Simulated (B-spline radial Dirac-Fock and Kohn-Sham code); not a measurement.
## Form factor and incoherent scattering function of Cf³³⁺

System: californium as Cf³³⁺, [Kr] 4d10 4f14 5s2 5p3.

Model: Dirac-Fock orbitals of the configuration average with a finite nucleus. Program: a radial atomic solver. f₀ is the Fourier transform of the spherical electron density, S the Waller-Hartree incoherent function, and s = sin θ/λ.

| s (Å⁻¹) | f₀ | S |
| --- | --- | --- |
| 0 | 65.000 | 0.000 |
| 0.05 | 64.894 | 0.091 |
| 0.1 | 64.578 | 0.361 |
| 0.15 | 64.057 | 0.801 |
| 0.2 | 63.341 | 1.394 |
| 0.25 | 62.442 | 2.121 |
| 0.3 | 61.376 | 2.961 |
| 0.35 | 60.158 | 3.891 |
| 0.4 | 58.810 | 4.887 |
| 0.45 | 57.349 | 5.931 |
| 0.5 | 55.798 | 7.003 |
| 0.6 | 52.502 | 9.178 |
| 0.7 | 49.072 | 11.331 |
| 0.8 | 45.638 | 13.419 |
| 0.9 | 42.300 | 15.423 |
| 1 | 39.129 | 17.335 |
| 1.1 | 36.169 | 19.153 |
| 1.2 | 33.441 | 20.878 |
| 1.4 | 28.695 | 24.066 |
| 1.6 | 24.843 | 26.951 |
| 1.8 | 21.774 | 29.599 |
| 2 | 19.369 | 32.067 |
| 2.5 | 15.462 | 37.646 |
| 3 | 13.191 | 42.329 |
| 3.5 | 11.433 | 45.978 |
| 4 | 9.818 | 48.746 |
| 5 | 7.194 | 52.668 |
| 6 | 5.660 | 55.407 |

f₀ starts at the number of electrons, 65, and has fallen to half at s ≈ 1.24 Å⁻¹. The sum of ⟨r²⟩ over the electrons is 5.763 bohr².

Values without a named source are computed, but for edge energies of neutral atoms, which are taken from tables.
